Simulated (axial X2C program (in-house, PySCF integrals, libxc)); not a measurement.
## FrH⁺: from Re and ωe to a spectrum

A bond curve at the CCSD(T) level, 2c, was computed with an in-house relativistic program for diatomic molecules (basis Fr dyall-cv3z [16s18p12d6f1g], H dyall-v3z [6s2p1d] (cores contracted in-house)) for the state Ω = 1/2 (⟨Sz⟩ = 0.50, ⟨Lz⟩ = 0.00 at HF). Its fit gives Re = 3.5691 Å, ωe = 164.9 cm⁻¹, ωexe = 35 cm⁻¹ and αe = 2.478e-01 cm⁻¹; the masses are 223.0197 and 1.0078 u. Two-component means X2C with spin–orbit coupling and atomic mean-field Coulomb and Gaunt terms.

Correlated methods: 9 electrons correlated (number of frozen shells: Fr 5 s, 4 p, 3 d, 1 f; H none), 229 virtual spin orbitals or spinors in MP2, 67 natural virtuals in coupled cluster.

(1) Find the reduced mass, Be and the force constant.

(2) A Morse curve ties αe to the other constants (Pekeris). How well does that hold?

(3) Estimate the centrifugal constant by the Kratzer relation.

(4) Scale the constants to the deuteride (D 2.0141 u) within the Born–Oppenheimer picture.

Occupations by symmetry block were frozen at the best pattern of an incomplete PBE0 search. Coupled cluster ran in a truncated set of natural virtual spinors; the MP2 energy of the rest was added. (T) has no such correction and the atoms are truncated less, which lowers De at CCSD(T) by a hundredth of an eV or more. Under one Hamiltonian the search converged a single determinant, so lower ones may well exist. The levels of this run spread widely (ωe from 158 to 199 cm⁻¹), so these constants depend on the method. The bond is weak, and without diffuse functions and with truncated virtuals even CCSD(T) can be tens of per cent off in De.

Results:

(1) From the CCSD(T) values: μ = 1.0033 u. Be = 16.8576/(μ Re²) = 1.319 cm⁻¹. k = 5.8918×10⁻⁷ μ ωe² = 0.0161 mdyn/Å.

(2) αe(Morse) = 6Be²/ωe × (√(ωexe/Be) − 1) = 2.628e-01 cm⁻¹; the CCSD(T) curve gives 2.478e-01 cm⁻¹, a ratio of 1.06.

(3) D = 4Be³/ωe² = 3.38e-04 cm⁻¹.

(4) ρ = √(μH/μD) = 0.7090; ωe = 116.9, ωexe = 17.6, Be = 0.663 cm⁻¹; the zero-point energy falls by 20 cm⁻¹.

The run behind this (2 atoms in its input) needed 12 s on one thread of AMD EPYC 7B13 (Zen 3). The host was shared with other jobs, which can slow a run.
